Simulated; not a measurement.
Results of a calculation; reference values are marked as such.
Fm VIII, 93 electrons, occupied as [Rn] 5f7 (the NIST ground configuration). Level of theory: scalar-relativistic Kohn-Sham, SCAN, spin-polarised, spherical densities, finite nucleus; open shells are filled with parallel spins first (spin-orbit coupling, left out, can overturn this in heavy ions); meta-GGA in the generalised Kohn-Sham scheme; Fermi nuclear charge, rms radius 5.89 fm (estimated from 0.836 A^(1/3) + 0.57 fm) (a radial shooting solver on a logarithmic mesh with Libxc functionals).

Unscreened Slater integrals over Kohn-Sham orbitals (hartree). They are taken over the spin-up orbitals.

F0(5f,5f): 0.96433
F2(5f,5f): 0.49316
F4(5f,5f): 0.32773
F6(5f,5f): 0.24286
F0(5f,6p): 0.73855
F2(5f,6p): 0.32051
G2(5f,6p): 0.17678
G4(5f,6p): 0.13811
F0(5f,6s): 0.83467
G3(5f,6s): 0.23830
F0(5f,5d): 1.0724
F2(5f,5d): 0.53634
F4(5f,5d): 0.35476
G1(5f,5d): 0.65559
G3(5f,5d): 0.41026
G5(5f,5d): 0.29494
F0(6p,6p): 0.64512
F2(6p,6p): 0.35828
F0(6p,6s): 0.69416
G1(6p,6s): 0.43626
F0(6p,5d): 0.77614
F2(6p,5d): 0.27213
G1(6p,5d): 0.076373
G3(6p,5d): 0.075194
F0(6s,6s): 0.76439
F0(6s,5d): 0.89251
G2(6s,5d): 0.15292
F0(5d,5d): 1.2305
F2(5d,5d): 0.65304
F4(5d,5d): 0.44729

Derived for the open shells (J is the average intra-shell exchange parameter used in DFT+U). 5f: F4/F2 = 0.665, F6/F2 = 0.492, J = (286 F2 + 195 F4 + 250 F6)/6435 = 0.04128 hartree.

The run behind this took 0.39 s of wall time on one thread (processor not recorded).
